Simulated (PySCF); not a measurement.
The vertical singlet excitations below were computed for one of the candidates. Level of theory: TDDFT B3LYP/def2-SVPD, vertical, gas phase, core orbitals frozen in the response in PySCF. Geometries: PBE0-D3(BJ)/def2-SVP, one conformer each. Relativistic effects are left out although some hold elements past zinc.

```tsv
state	λ (nm)	f
S1	182.5	0.019
S2	182.4	0.020
S3	171.3	0.070
S4	170.5	0.036
S5	161.0	0.016
S6	159.4	0.014
S7	155.6	0.0010
S8	155.0	0.020
S9	149.9	0.0017
S10	148.3	0.045
```

Orbital energies (eV): HOMO-3 -9.44, HOMO-2 -9.30, HOMO-1 -7.84, HOMO -7.84, LUMO 0.04, LUMO+1 0.21, LUMO+2 0.73.

**Question.** Which structure fits?
A. `O=C[SiH2]O[SiH3]`
B. `CC#C[SiH3]`
C. `C[SiH](C)Br`

**Answer.** C. Its S1, at 6.79 eV, is the highest among the candidates; the nearest of the others has S1 at 5.87 eV. S1 is HOMO→LUMO (75%), HOMO-1→LUMO (20%). Löwdin shares by element: HOMO (one of a set within 0.03 eV) bromine 77%, carbon 12%, silicon 8%; LUMO bromine 40%, silicon 27%, hydrogen 10% or more, carbon 7% or more (atoms not listed hold the other 16%). At the same level the other candidates give, for their lowest levels:
- `CC#C[SiH3]`: 211 nm (f 0.000); 205 nm (f 0.005 summed over 2 states); 183 nm (f 0.002 summed over 2 states); 167 nm (f 0.002 summed over 2 states); 164 nm (f 0.008 summed over 2 states); T1 4.88 eV; HOMO -7.47, LUMO -0.01 eV
- `O=C[SiH2]O[SiH3]`: 379 nm (f 0.001); 224 nm (f 0.011); 220 nm (f 0.007); 210 nm (f 0.000); 194 nm (f 0.032); T1 2.59 eV; HOMO -7.13, LUMO -2.14 eV
Triplets come from the Tamm–Dancoff approximation.

Time and hardware: 3 timed runs behind this (TDDFT B3LYP/def2-SVPD; inputs of 10 to 11 atoms) took 15 to 48 s of wall time each, on one thread of Arm Neoverse V2 (where recorded). Some hosts were shared with other jobs, which can slow a run.
